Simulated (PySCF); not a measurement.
PySCF input for MgFCl, SMILES [F][Mg][Cl], PBE/def2-TZVPD. Geometry optimised at B3LYP-D3(BJ)/def2-TZVP.

```python
import numpy as np
from pyscf import gto, scf, dft, lo
from pyscf.data import radii
from pyscf.prop.polarizability import rks as pol

mol = gto.M(
    atom='''
    Mg    0.00000000    0.00000000   -0.55887604
    F     0.00000000    0.00000000   -2.30852089
    Cl    0.00000000    0.00000000    1.61665885
    ''',
    basis='def2-TZVPD',
    charge=0,
    spin=0,
    symmetry=True,
    symmetry_subgroup='C2v',
    max_memory=1600,
    verbose=4,
)
mf = dft.RKS(mol, xc='pbe').density_fit(auxbasis='def2-universal-jkfit')
mf.grids.level = 3
mf.conv_tol = 1e-10
mf.max_cycle = 100
mf.kernel()
mf.analyze()

# [left out here: the lines that compute and print the populations, bond orders and multipoles]
```

Output:

```
PySCF version 2.14.0

[INPUT] verbose = 4
[INPUT] num. atoms = 3
[INPUT] num. electrons = 38
[INPUT] charge = 0
[INPUT] spin (= nelec alpha-beta = 2S) = 0
[INPUT] symmetry True subgroup C2v
[INPUT] Mole.unit = angstrom
[INPUT] Symbol           X                Y                Z      unit          X                Y                Z       unit  Magmom
[INPUT]  1 Mg     0.000000000000   0.000000000000  -0.558876040000 AA    0.000000000000   0.000000000000  -1.056122653181 Bohr   0.0
[INPUT]  2 F      0.000000000000   0.000000000000  -2.308520890000 AA    0.000000000000   0.000000000000  -4.362472234937 Bohr   0.0
[INPUT]  3 Cl     0.000000000000   0.000000000000   1.616658850000 AA    0.000000000000   0.000000000000   3.055042463354 Bohr   0.0

nuclear repulsion = 102.91224735831
point group symmetry = Coov, use subgroup C2v
symmetry origin: [ 0.00000000e+00  0.00000000e+00 -1.98918533e-09]
symmetry axis x: [1. 0. 0.]
symmetry axis y: [0. 1. 0.]
symmetry axis z: [0. 0. 1.]
num. orbitals of irrep A1 = 54
num. orbitals of irrep A2 = 11
num. orbitals of irrep B1 = 28
num. orbitals of irrep B2 = 28
number of shells = 43
number of NR pGTOs = 183
number of NR cGTOs = 121
basis = def2-TZVPD
ecp = {}


******** <class 'pyscf.df.df_jk.DFSymAdaptedRKS'> ********
method = DFSymAdaptedRKS
initial guess = minao
damping factor = 0
level_shift factor = 0
DIIS = <class 'pyscf.scf.diis.CDIIS'>
diis_start_cycle = 1
diis_space = 8
diis_damp = 0
SCF conv_tol = 1e-10
SCF conv_tol_grad = None
SCF max_cycles = 100
direct_scf = False
XC library pyscf.dft.libxc version 7.1.2
    S. Lehtola, C. Steigemann, M. J. T. Oliveira, and M. A. L. Marques,  SoftwareX 7, 1–5 (2018)
XC functionals = pbe
    J. P. Perdew, K. Burke, and M. Ernzerhof,  Phys. Rev. Lett. 77, 3865 (1996)
    J. P. Perdew, K. Burke, and M. Ernzerhof,  Phys. Rev. Lett. 78, 1396 (1997)
    J. P. Perdew, K. Burke, and M. Ernzerhof,  Phys. Rev. Lett. 77, 3865 (1996)
    J. P. Perdew, K. Burke, and M. Ernzerhof,  Phys. Rev. Lett. 78, 1396 (1997)
radial grids:
    Treutler-Ahlrichs [JCP 102, 346 (1995); DOI:10.1063/1.469408] (M4) radial grids

becke partition: Becke, JCP 88, 2547 (1988); DOI:10.1063/1.454033
pruning grids: <function nwchem_prune>
grids dens level: 3
symmetrized grids: True
atomic radii adjust function: <function treutler_atomic_radii_adjust>
small_rho_cutoff = 0
Freeze 0 electrons in irreps []
    38 free electrons in irreps A1 A2 B1 B2
Set gradient conv threshold to 1e-05
Initial guess from minao.
tot grids = 51728
init E= -759.88035104184
HOMO (B2) = -0.352006032134273  LUMO (A1) = -0.107680539603685  gap/eV = 6.64844
cycle= 1 E= -759.778634881538  delta_E= 0.102  |g|= 0.847  |ddm|= 1.56
HOMO (B2) = -0.121255105822891  LUMO (A1) = -0.0602631726383649  gap/eV = 1.65968
cycle= 2 E= -758.064830052269  delta_E= 1.71  |g|= 3.14  |ddm|= 2.31
HOMO (B2) = -0.228874888597154  LUMO (A1) = -0.0915646019636682  gap/eV = 3.73640
cycle= 3 E= -759.887716320016  delta_E= -1.82  |g|= 0.319  |ddm|= 1.78
HOMO (B2) = -0.297397245292435  LUMO (A1) = -0.0941037282555897  gap/eV = 5.53190
cycle= 4 E= -759.907368393344  delta_E= -0.0197  |g|= 0.221  |ddm|= 0.486
HOMO (B2) = -0.285482155667081  LUMO (A1) = -0.094576478891284  gap/eV = 5.19481
cycle= 5 E= -759.917150515586  delta_E= -0.00978  |g|= 0.0419  |ddm|= 0.161
HOMO (B1) = -0.282235067155527  LUMO (A1) = -0.093101351066494  gap/eV = 5.14659
cycle= 6 E= -759.917444191574  delta_E= -0.000294  |g|= 0.0155  |ddm|= 0.0261
HOMO (B1) = -0.281903576580307  LUMO (A1) = -0.0936513067210214  gap/eV = 5.12261
cycle= 7 E= -759.91749292099  delta_E= -4.87e-05  |g|= 0.00343  |ddm|= 0.00953
HOMO (B2) = -0.282109362828328  LUMO (A1) = -0.0935644226944632  gap/eV = 5.13057
cycle= 8 E= -759.917495856683  delta_E= -2.94e-06  |g|= 0.000471  |ddm|= 0.00316
HOMO (B1) = -0.282168078045379  LUMO (A1) = -0.0935689190048876  gap/eV = 5.13204
cycle= 9 E= -759.917495894832  delta_E= -3.81e-08  |g|= 9.05e-05  |ddm|= 0.000345
HOMO (B2) = -0.282162831171741  LUMO (A1) = -0.0935663352124436  gap/eV = 5.13197
cycle= 10 E= -759.917495896096  delta_E= -1.26e-09  |g|= 5.02e-06  |ddm|= 7.09e-05
HOMO (B2) = -0.282163028146595  LUMO (A1) = -0.0935665353009654  gap/eV = 5.13197
cycle= 11 E= -759.917495896097  delta_E= -1.14e-12  |g|= 1.02e-06  |ddm|= 3.84e-06
HOMO (B1) = -0.282162962163914  LUMO (A1) = -0.093566450359603  gap/eV = 5.13197
Extra cycle  E= -759.917495896097  delta_E= 3.41e-13  |g|= 7.8e-07  |ddm|= 7.65e-07
converged SCF energy = -759.917495896097
**** SCF Summaries ****
Total Energy =                        -759.917495896096511
Nuclear Repulsion Energy =             102.912247358309898
One-electron Energy =                -1260.740232047874088
Two-electron Energy =                  397.910488793467664
Two-electron Coulomb Energy =          452.813281462071302
DFT Exchange-Correlation Energy =      -54.902792668603638
HOMO-LUMO gap [eV] =                     5.131972484732603
Wave-function symmetry = A1
occupancy for each irrep:     A1   A2   B1   B2
[...]
MO #64 (B2 #15), energy= 0.711323975068801 occ= 0
MO #65 (A1 #30), energy= 0.761393407868312 occ= 0
MO #66 (A1 #31), energy= 0.880010134610011 occ= 0
MO #67 (B1 #16), energy= 0.952408749579181 occ= 0
MO #68 (B2 #16), energy= 0.952408749579176 occ= 0
MO #69 (A1 #32), energy= 1.09086958909479 occ= 0
MO #70 (A1 #33), energy= 1.11935187604189 occ= 0
MO #71 (A1 #34), energy= 1.27910501674477 occ= 0
MO #72 (B1 #17), energy= 1.75779559000351 occ= 0
MO #73 (B2 #17), energy= 1.75779559000352 occ= 0
MO #74 (A1 #35), energy= 1.77277758594838 occ= 0
MO #75 (A1 #36), energy= 1.83759278420234 occ= 0
MO #76 (A2 #6), energy= 1.83760409409432 occ= 0
MO #77 (B1 #18), energy= 1.89928305927354 occ= 0
MO #78 (B2 #18), energy= 1.89928305927353 occ= 0
MO #79 (A1 #37), energy= 1.93377220048981 occ= 0
MO #80 (A1 #38), energy= 2.00708088465172 occ= 0
MO #81 (A2 #7), energy= 2.00708152760137 occ= 0
MO #82 (B1 #19), energy= 2.01345808225489 occ= 0
MO #83 (B2 #19), energy= 2.01345808225489 occ= 0
MO #84 (B1 #20), energy= 2.09437060914634 occ= 0
MO #85 (B2 #20), energy= 2.09437060914634 occ= 0
MO #86 (A1 #39), energy= 2.20869609561525 occ= 0
MO #87 (A2 #8), energy= 2.20869690431628 occ= 0
MO #88 (B1 #21), energy= 2.25383287057541 occ= 0
MO #89 (B2 #21), energy= 2.25383287057541 occ= 0
MO #90 (B1 #22), energy= 2.33287810855131 occ= 0
MO #91 (B2 #22), energy= 2.33287810855128 occ= 0
MO #92 (A1 #40), energy= 2.35633391026929 occ= 0
MO #93 (A1 #41), energy= 2.4731976526711 occ= 0
MO #94 (A1 #42), energy= 2.71663310191776 occ= 0
MO #95 (B1 #23), energy= 3.2907684534185 occ= 0
MO #96 (B2 #23), energy= 3.29076845341853 occ= 0
MO #97 (A1 #43), energy= 3.55352782690758 occ= 0
MO #98 (A1 #44), energy= 4.04911615101307 occ= 0
MO #99 (A1 #45), energy= 4.98481637327822 occ= 0
MO #100 (A1 #46), energy= 6.25415480624989 occ= 0
MO #101 (A2 #9), energy= 6.25415706467119 occ= 0
MO #102 (B1 #24), energy= 6.31273816737367 occ= 0
MO #103 (B2 #24), energy= 6.31273816737366 occ= 0
MO #104 (A1 #47), energy= 6.57917923273853 occ= 0
MO #105 (A1 #48), energy= 6.77461701417871 occ= 0
MO #106 (A2 #10), energy= 6.77463942613869 occ= 0
MO #107 (B1 #25), energy= 6.78516035765527 occ= 0
MO #108 (B2 #25), energy= 6.78516035765526 occ= 0
MO #109 (B1 #26), energy= 6.81819877069828 occ= 0
MO #110 (B2 #26), energy= 6.81819877069827 occ= 0
MO #111 (A1 #49), energy= 6.88457727025205 occ= 0
MO #112 (A2 #11), energy= 8.34189375089356 occ= 0
MO #113 (A1 #50), energy= 8.3420017937277 occ= 0
MO #114 (B1 #27), energy= 8.37738382535776 occ= 0
MO #115 (B2 #27), energy= 8.37738382535775 occ= 0
MO #116 (A1 #51), energy= 8.59808967178952 occ= 0
MO #117 (B1 #28), energy= 10.6520394756806 occ= 0
MO #118 (B2 #28), energy= 10.6520394756806 occ= 0
MO #119 (A1 #52), energy= 10.8003130119299 occ= 0
MO #120 (A1 #53), energy= 24.8614166491137 occ= 0
MO #121 (A1 #54), energy= 56.5898118217395 occ= 0
 ** Mulliken pop on meta-lowdin orthogonal AOs  **
 ** Mulliken pop  **
pop of  0 Mg 1s           1.99998
pop of  0 Mg 2s           1.99957
pop of  0 Mg 3s           0.31956
pop of  0 Mg 4s           0.00678
pop of  0 Mg 5s           0.00016
pop of  0 Mg 2px          1.99972
pop of  0 Mg 2py          1.99972
pop of  0 Mg 2pz          1.99983
pop of  0 Mg 3px          0.01525
pop of  0 Mg 3py          0.01525
pop of  0 Mg 3pz          0.00722
pop of  0 Mg 4px          0.00156
pop of  0 Mg 4py          0.00156
pop of  0 Mg 4pz          0.00549
pop of  0 Mg 5px          0.00247
pop of  0 Mg 5py          0.00247
pop of  0 Mg 5pz          0.00203
pop of  0 Mg 6px          0.00014
pop of  0 Mg 6py          0.00014
pop of  0 Mg 6pz          0.00268
pop of  0 Mg 3dxy         0.00000
pop of  0 Mg 3dyz         0.00121
pop of  0 Mg 3dz^2        0.00097
pop of  0 Mg 3dxz         0.00121
pop of  0 Mg 3dx2-y2      0.00000
pop of  0 Mg 4dxy         0.00000
pop of  0 Mg 4dyz         0.00845
pop of  0 Mg 4dz^2        0.00189
pop of  0 Mg 4dxz         0.00845
pop of  0 Mg 4dx2-y2      0.00000
pop of  0 Mg 5dxy         0.00000
pop of  0 Mg 5dyz         0.00071
pop of  0 Mg 5dz^2        0.00075
pop of  0 Mg 5dxz         0.00071
pop of  0 Mg 5dx2-y2      0.00000
pop of  1 F 1s            1.99995
pop of  1 F 2s            1.95419
pop of  1 F 3s            0.00320
pop of  1 F 4s            0.00064
pop of  1 F 5s            0.00051
pop of  1 F 6s            0.00039
pop of  1 F 2px           1.96715
pop of  1 F 2py           1.96715
pop of  1 F 2pz           1.90484
pop of  1 F 3px           0.01142
pop of  1 F 3py           0.01142
pop of  1 F 3pz           0.00436
pop of  1 F 4px           0.00042
pop of  1 F 4py           0.00042
pop of  1 F 4pz           0.00097
pop of  1 F 5px           0.00060
pop of  1 F 5py           0.00060
pop of  1 F 5pz           0.00160
pop of  1 F 3dxy          0.00000
pop of  1 F 3dyz          0.00198
pop of  1 F 3dz^2         0.00248
pop of  1 F 3dxz          0.00198
pop of  1 F 3dx2-y2       0.00000
pop of  1 F 4dxy          0.00000
pop of  1 F 4dyz          0.00186
pop of  1 F 4dz^2         0.00116
pop of  1 F 4dxz          0.00186
pop of  1 F 4dx2-y2       0.00000
pop of  1 F 5dxy          0.00000
pop of  1 F 5dyz          0.00154
pop of  1 F 5dz^2         0.00040
pop of  1 F 5dxz          0.00154
pop of  1 F 5dx2-y2       0.00000
pop of  1 F 4f-3          0.00000
pop of  1 F 4f-2          0.00000
pop of  1 F 4f-1          0.00002
pop of  1 F 4f+0          0.00003
pop of  1 F 4f+1          0.00002
pop of  1 F 4f+2          0.00000
pop of  1 F 4f+3          0.00000
pop of  2 Cl 1s           1.99999
pop of  2 Cl 2s           1.99963
pop of  2 Cl 3s           1.95017
pop of  2 Cl 4s           0.00202
pop of  2 Cl 5s           0.00060
pop of  2 Cl 6s           0.00037
pop of  2 Cl 2px          1.99989
pop of  2 Cl 2py          1.99989
pop of  2 Cl 2pz          1.99988
pop of  2 Cl 3px          1.97251
pop of  2 Cl 3py          1.97251
pop of  2 Cl 3pz          1.81197
pop of  2 Cl 4px          0.00389
pop of  2 Cl 4py          0.00389
pop of  2 Cl 4pz          0.00067
pop of  2 Cl 5px          0.00026
pop of  2 Cl 5py          0.00026
pop of  2 Cl 5pz          0.00122
pop of  2 Cl 6px          0.00016
pop of  2 Cl 6py          0.00016
pop of  2 Cl 6pz          0.00088
pop of  2 Cl 7px          0.00003
pop of  2 Cl 7py          0.00003
pop of  2 Cl 7pz          0.00017
pop of  2 Cl 3dxy         0.00000
pop of  2 Cl 3dyz         0.00482
pop of  2 Cl 3dz^2        0.00881
pop of  2 Cl 3dxz         0.00482
pop of  2 Cl 3dx2-y2      0.00000
pop of  2 Cl 4dxy         0.00000
pop of  2 Cl 4dyz         0.00257
pop of  2 Cl 4dz^2        0.00133
pop of  2 Cl 4dxz         0.00257
pop of  2 Cl 4dx2-y2      0.00000
pop of  2 Cl 5dxy         0.00000
pop of  2 Cl 5dyz         0.00118
pop of  2 Cl 5dz^2        0.00021
pop of  2 Cl 5dxz         0.00118
pop of  2 Cl 5dx2-y2      0.00000
pop of  2 Cl 4f-3         0.00000
pop of  2 Cl 4f-2         0.00000
pop of  2 Cl 4f-1         0.00022
pop of  2 Cl 4f+0         0.00047
pop of  2 Cl 4f+1         0.00022
pop of  2 Cl 4f+2         0.00000
pop of  2 Cl 4f+3         0.00000
 [note: PySCF takes these on meta-Lowdin orbitals]
 ** Mulliken atomic charges  **
charge of    0Mg =      1.59410
charge of    1F =     -0.84467
charge of    2Cl =     -0.74943
Dipole moment(X, Y, Z, Debye):  0.00000,  0.00000,  0.07073
Mulliken charges [ 1.0215 -0.6319 -0.3896] spin [0. 0. 0.]
lowdin charges [ 0.6671 -0.5477 -0.1194] spin [0. 0. 0.]
meta_lowdin charges [ 1.5941 -0.8447 -0.7494] spin [0. 0. 0.]
IAO charges [ 1.6684 -0.8776 -0.7908] spin [0. 0. 0.]
bond order Mg1-F2: Mayer 0.632, Wiberg (Lowdin) 1.197
bond order Mg1-Cl3: Mayer 0.919, Wiberg (Lowdin) 1.592
bond order F2-Cl3: Mayer -0.033, Wiberg (Lowdin) 0.115
dipole / D [0.     0.     0.0707] traceless quadrupole (Buckingham) / D A [[  8.3786   0.       0.    ]
 [  0.       8.3786   0.    ]
 [  0.       0.     -16.7573]]
ESP charges [ 1.0017 -0.55   -0.4517]
Isotropic polarizability 36.5680350971
Polarizability anisotropy 10.9845641011
```

The calculation finished and met its thresholds.
